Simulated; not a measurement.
Coupled-cluster diagnostics for Ti(SMe)F3 (CH₃F₃STi).

Geometry of the singlet (PBE0-D4/def2-SVP):

```xyz
9

Ti    0.7625    0.2901    1.2526
S     0.8708   -0.9908   -0.5952
C    -0.7003   -0.3641   -1.2979
H    -1.5516   -0.6409   -0.6604
H    -0.8219   -0.8362   -2.2822
H    -0.6648    0.7266   -1.4304
F     0.6833    1.9473    0.7368
F     2.1524   -0.0497    2.2190
F    -0.7304   -0.0821    2.0577
```

Correlated methods freeze 14 core orbitals; core or outer-core shells of Ti are correlated, in sets that lack core-valence functions.

Question: Estimate the CCSD(T) correlation energy, the shares of MP2 and (T), T1 and the reference's ⟨S²⟩ for: charge 0, singlet, own geometry in def2-SVP; charge 1, doublet, vertical in def2-SVP; and the rough time on 2 threads of AMD EPYC 7R13 on a shared host and a share (18 GiB) of an NVIDIA H100 80GB HBM3.

Answer: 
```json
{"state": "charge 0, singlet, own geometry", "basis": "def2-SVP", "correlation (eV)": "-33.165", "MP2 share (%)": "95.0", "(T) share (%)": "3.7", "T1": "0.021", "⟨S²⟩ (pure)": "0.00 (0.00)", "wall time": "1.5 s"}
{"state": "charge 1, doublet, vertical", "basis": "def2-SVP", "correlation (eV)": "-32.726", "MP2 share (%)": "94.7", "(T) share (%)": "3.9", "T1": "0.024", "⟨S²⟩ (pure)": "0.76 (0.75)", "wall time": "6.5 s"}
```
Customary marks for T1 are 0.02 (closed shells), 0.045 (open shells) and about 0.05 (3d metals). T1 exceeds 0.02 in 2 of 2 rows and 0.045 in 0; the higher it lies, the less the single-reference result can be trusted.
